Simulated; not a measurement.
Reaction (ligand exchange at the Si–N bond): `CN([SiH2]F)[SiH](O)O` + `BNC` → `BN(C)[SiH2]F` + `CN[SiH](O)O`

Calculated with an electronic-structure code (gas phase, PBE0-D4/def2-TZVP geometries, no zero-point term in ΔE). CCSD(T)/CBS is the MP2 limit (def2-TZVPP, def2-QZVPP) plus CCSD(T) − MP2 in def2-TZVPP, frozen cores. One conformer a species, not always the lowest.

```tsv
level	ΔE (eV)
MP2/def2-TZVPP	0.21
CCSD/def2-TZVPP	0.21
```

(1) What does CCSD(T)/CBS give? (An estimate is asked.)

Largest T1 diagnostic among the species: 0.012.

## Answers

(1) The calculation gave: +0.21 eV. The listed levels differ from it by 0.00, 0.00 eV.

The D4 term adds +0.04 eV with B3LYP and +0.03 eV with PBE0; it sums over pairs of atoms, weighted by their polarisabilities, and B3LYP, whose exchange is more repulsive, gets the larger term. In def2-TZVPP, CCSD(T) changes the Hartree–Fock value by +0.09 eV (the triples alone add +0.02 eV) and MP2 changes it by +0.08 eV.

B3LYP here is the variant with VWN-RPA as its local correlation; programs differ in this.

CCSD(T)/CBS has its own doubt, a few kJ/mol and more with outer-core shells, so smaller differences from it don't rank the levels.

Wall times of runs on species here: CCSD(T)/def2-TZVPP single point (4 runs), 10 s to 3.7 min each. They ran on 2 to 4 threads of various AMD EPYC and Arm Neoverse processors, plus one NVIDIA H100 GPU for one of the runs. Shared hosts and GPUs; development build.
